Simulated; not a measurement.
Reactions of C₄H₈Si, SMILES `CC#CC[SiH3]`.

Gas-phase electronic energies from the program, PBE0-D4/def2-TZVP geometries. CCSD(T)/CBS adds triple-zeta CCSD(T) − MP2 to the extrapolated MP2 energy (def2 sets, frozen cores). This one scheme is used for every species. Functionals use def2-TZVPP. Triplets are unrestricted, without spin–orbit coupling. For Se outer-core shells are correlated without core-valence functions, which leaves a few kJ/mol of doubt a bond. Scalar relativity is left out up to krypton. Each species was taken in one conformer, which may not be the lowest.

```
                                        reaction  CCSD(T)/CBS(def2) (kJ/mol)
`CC#CC[SiH3]` → `CC#C[SiH3]` + `[CH2]` (triplet)                           ?
   `CC#CC[SiH3]` + `NCF` → `FCN[SiH3]` + `CC#CC`                           ?
                   `CC#CC[SiH3]` → `C#CC[SiH2]C`                         -27
                 `CC#CC[SiH3]` → `CCC1=C[SiH2]1`                          14
  `CC#CC[SiH3]` + H₂Se → `[SiH3]C[SeH]` + `C#CC`                          21
`CC#CC[SiH3]` → `C#CC[SiH3]` + `[CH2]` (triplet)                         454
```

Problem. Fill in the missing values. (Estimate.)

Solution. The calculation gave: `CC#CC[SiH3]` → `CC#C[SiH3]` + `[CH2]` (triplet): +409.5 kJ/mol; `CC#CC[SiH3]` + `NCF` → `FCN[SiH3]` + `CC#CC`: -44.2 kJ/mol.

Largest T1 diagnostic: 0.012, for `CC#C[SiH3]`.

Wall times of runs on species here (3 to 13 atoms): PBE0-D4/def2-TZVPP single point (12 runs), 0.5 to 3.9 s each; PBE0-D4/def2-TZVP vibrational analysis (10 runs), 1.9 s to 3.1 min each. They ran on 2 to 4 threads of various AMD EPYC and Arm Neoverse processors (where recorded). Some hosts were shared, so the times are rough. The program was a development build.
